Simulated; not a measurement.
Results at the PBE0-D4/def2-TZVP geometry: size of the dipole moment (B3LYP/def2-TZVPP) 2.12 D; size of the dipole moment (PBE/def2-TZVPP) 1.85 D; HOMO–LUMO gap (PBE0/def2-TZVPP) 4.04 eV.

Question: Which molecule gave them?
A. `O=[C]1[NH][SbH]1`
B. `[F][Al]1[AlH][Se]1`
C. `OB([SiH3])CI`
D. `N[SiH](O)S[SiH3]`

Answer: B. The others give `OB([SiH3])CI`: 1.22, 1.16, 5.97; `N[SiH](O)S[SiH3]`: 2.39, 2.42, 7.65; `O=[C]1[NH][SbH]1`: 2.88, 2.63, 4.24.

B3LYP here is the variant with VWN-RPA as its local correlation; programs differ in this.

Wall-clock times of runs on species here: PBE0-D4/def2-TZVP vibrational analysis (3 runs), 89 s to 2.8 min each. They ran on 2 to 4 threads of Arm Neoverse V1 or Arm Neoverse V2. Shared hosts; development build.
